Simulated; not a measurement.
The multiplicity was assumed; other spin states weren't computed.

**hexadecafluoro Zn phthalocyanine (charge 0, multiplicity 1)**

Computed with PBE0-D3(BJ)/def2-SVP // PBE-D3(BJ)/def2-SVP.

```json
{
  "HOMO": "-6.15 eV",
  "dipole_moment": "0.00 D",
  "LUMO": "-3.90 eV",
  "HOMO–LUMO gap": "2.25 eV",
  "charge on the central atom (Mulliken)": "0.87 e",
  "total_energy": "-5028.1422 Ha",
  "cost": "about 17 core-minutes (a rough figure)"
}
```

```xyz
57

Zn     0.0000     0.0000    -0.0014
N      2.0104    -0.0004    -0.0006
N      2.4006     2.3995     0.0003
C      2.7987     1.1293     0.0003
C      2.7982    -1.1305    -0.0001
C      4.2038     0.7115     0.0015
C      4.2035    -0.7133     0.0012
C      5.4061     1.4295     0.0029
C      5.4054    -1.4319     0.0023
C      6.6142     0.7052     0.0041
C      6.6139    -0.7081     0.0038
F      5.4513     2.7593     0.0033
F      5.4501    -2.7616     0.0021
F      7.7809     1.3499     0.0056
F      7.7803    -1.3533     0.0050
N      0.0004     2.0104    -0.0005
N     -2.3995     2.4006    -0.0007
C     -1.1293     2.7987    -0.0006
C      1.1305     2.7982    -0.0002
C     -0.7115     4.2038    -0.0004
C      0.7133     4.2035    -0.0003
C     -1.4295     5.4061    -0.0006
C      1.4319     5.4055    -0.0003
C     -0.7052     6.6142    -0.0006
C      0.7081     6.6139    -0.0004
F     -2.7593     5.4513    -0.0007
F      2.7616     5.4501    -0.0002
F     -1.3499     7.7809    -0.0007
F      1.3533     7.7803    -0.0005
N     -2.0104     0.0004    -0.0017
N     -2.4006    -2.3995    -0.0023
C     -2.7987    -1.1293    -0.0021
C     -2.7982     1.1305    -0.0011
C     -4.2038    -0.7115    -0.0018
C     -4.2035     0.7133    -0.0010
C     -5.4061    -1.4295    -0.0019
C     -5.4055     1.4319    -0.0001
C     -6.6142    -0.7052    -0.0011
C     -6.6139     0.7081    -0.0002
F     -5.4513    -2.7593    -0.0027
F     -5.4501     2.7616     0.0008
F     -7.7809    -1.3499    -0.0011
F     -7.7804     1.3533     0.0007
N     -0.0004    -2.0104    -0.0018
N      2.3995    -2.4006    -0.0004
C      1.1293    -2.7987    -0.0011
C     -1.1305    -2.7982    -0.0021
C      0.7115    -4.2038    -0.0009
C     -0.7133    -4.2035    -0.0016
C      1.4295    -5.4061     0.0001
C     -1.4319    -5.4055    -0.0012
C      0.7052    -6.6142     0.0005
C     -0.7081    -6.6139    -0.0001
F      2.7593    -5.4513     0.0008
F     -2.7616    -5.4501    -0.0017
F      1.3499    -7.7809     0.0016
F     -1.3533    -7.7803     0.0003
```
Charge 0, spin multiplicity 1.
